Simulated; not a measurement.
Reaction (ligand exchange at the Si–C bond): `O=C([SiH3])O[SiH3]` + `O[SiH]` → `[SiH]O[SiH3]` + `O=CO[SiH3]`

Program: an electronic-structure code. Geometries: PBE0-D4/def2-TZVP. ΔE: electronic, gas phase. CCSD(T)/CBS adds triple-zeta CCSD(T) − MP2 to the extrapolated MP2 energy (def2 sets, frozen cores). This one scheme is used for every species. DFT in def2-TZVPP. B3LYP here is the variant with VWN-RPA as its local correlation; programs differ in this. Each species was taken in one conformer, which may not be the lowest.

`O=C([SiH3])O[SiH3]`:

```xyz
11

O    -0.672    1.315   -0.462
C    -0.297    0.388    0.212
Si   -0.735    0.233    2.076
O     0.453   -0.599   -0.299
Si    0.855   -0.489   -1.948
H    -0.205    1.446    2.742
H    -2.214    0.203    2.166
H    -0.146   -0.992    2.665
H     1.663    0.723   -2.204
H     1.664   -1.709   -2.165
H    -0.366   -0.519   -2.782
```

`O[SiH]`:

Cartesian coordinates in Å:
```
O 0.398 -0.497 -0.445
Si -0.730 0.394 0.380
H 0.025 -1.185 -1.002
H 0.306 1.288 1.068
```

`[SiH]O[SiH3]`:

```xyz
7

Si    0.973    1.901    0.723
O    -0.240    0.800    0.566
Si   -0.605   -0.650   -0.136
H     2.031    1.167   -0.138
H     0.560   -1.139   -0.918
H    -0.944   -1.620    0.933
H    -1.774   -0.459   -1.029
```

`O=CO[SiH3]`:

```xyz
8

O    -0.755    0.560    1.605
C    -0.655   -0.563    1.202
O    -0.101   -0.895    0.039
Si    0.501    0.360   -0.933
H    -1.008   -1.451    1.746
H     1.027   -0.362   -2.111
H    -0.595    1.274   -1.322
H     1.585    1.077   -0.227
```

```json
{"level": "PBE0-D4", "ΔE (kJ/mol)": "-101.0"}
{"level": "B3LYP-D4", "ΔE (kJ/mol)": "-109.1"}
{"level": "ωB97M-V", "ΔE (kJ/mol)": "-107.7"}
{"level": "SCS-MP2/def2-TZVPP", "ΔE (kJ/mol)": "-116.5"}
```

Task: What does CCSD(T)/CBS give? (Best estimate.)

Result: The calculation gave: -108.3 kJ/mol. The listed levels differ from it by 7.3, -0.8, 0.6, -8.2 kJ/mol.

Largest T1 diagnostic among the species: 0.016.

From PBE to PBE0 (25 % exact exchange), in def2-TZVPP and without D4, ΔE moves by −10.3 kJ/mol. In def2-TZVPP, CCSD(T) changes the Hartree–Fock value by +27.1 kJ/mol (the triples alone add +5.0 kJ/mol) and MP2 changes it by +23.5 kJ/mol.

CCSD(T)/CBS has its own doubt, a few kJ/mol and more with outer-core shells, so smaller differences from it don't rank the levels.

Wall times of runs on species here (4 to 11 atoms): PBE0-D4/def2-TZVPP single point (4 runs), 0.3 to 3.4 s each; B3LYP-D4/def2-TZVPP single point (4 runs), 0.4 to 5.5 s each; B97M-V/def2-TZVPP single point (3 runs), 1.1 to 8.5 s each; PBE0-D4/def2-TZVP relaxation (4 runs), 2.1 to 30 s each; CCSD(T)/def2-TZVPP single point (4 runs), 1 s to 2.7 min each; PBE0-D4/def2-TZVP vibrational analysis (3 runs), 6 to 78 s each. They ran on 2 to 4 threads of Arm Neoverse V1 or Arm Neoverse V2 (where recorded). Some hosts were shared, and the program was a development build.
